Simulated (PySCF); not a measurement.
A species of formula C5H8O2 has this rotational fingerprint, computed with PBE0-D3(BJ)/def2-TZVP geometry optimisation, gas phase in PySCF:

* Rotational constants: A = 8265, B = 1372, C = 1195 MHz
* Dipole components: |μa| = 0.60 D, |μb| = 1.65 D, |μc| = 0.00 D
* Inertial defect: -6.34 u·Å²
* κ: -0.95

Problem. Which candidate fits, each taken in the one conformer that was computed?
A. `[CH2:1]=[CH:2][C:3](=[O:4])[O:5][CH2:6][CH3:7]` with C1–C2–C3–O4 -1°, C2–C3–O5–C6 180°, C3–O5–C6–C7 178°
B. `[CH3:1][O:2][C:3](=[O:4])[CH:5]1[CH2:6][CH2:7]1` with C1–O2–C3–O4 0°, O2–C3–C5–C6 -148°
C. `[CH2:1]=[CH:2][CH2:3][O:4][C:5]([CH3:6])=[O:7]` with C1–C2–C3–O4 120°, C2–C3–O4–C5 -90°, C3–O4–C5–C6 178° (allyl acetate)

Solution. A. It is C=CC(=O)OCC, a near-prolate asymmetric top. The candidates at the same level (rigid rotor, commonest isotopes):

| SMILES | A (MHz) | B (MHz) | C (MHz) | μa (D) | μb (D) | μc (D) | Δ (u·Å²) | point group | rotor |
| --- | --- | --- | --- | --- | --- | --- | --- | --- | --- |
| C=CCOC(C)=O | 5670 | 1612 | 1442 | 0.08 | 1.60 | 0.56 | -52.22 | C1 | near-prolate asymmetric top |
| C=CC(=O)OCC | 8265 | 1372 | 1195 | 0.60 | 1.65 | 0.00 | -6.34 | near Cs | near-prolate asymmetric top |
| COC(=O)C1CC1 | 7329 | 1644 | 1512 | 0.01 | 1.68 | 0.01 | -42.13 | near Cs | near-prolate asymmetric top |

`C=CCOC(C)=O` has A 31 % too low; `COC(=O)C1CC1` has C 27 % too high. No structure here is proved a minimum.

Time and hardware: 3 timed runs behind this (PBE0-D3(BJ)/def2-TZVP geometry optimisation; inputs of 15 atoms) took 3.9 to 4.7 min of wall time each, on one thread of Arm Neoverse V1 or Arm Neoverse V2. The hosts were shared with other jobs.
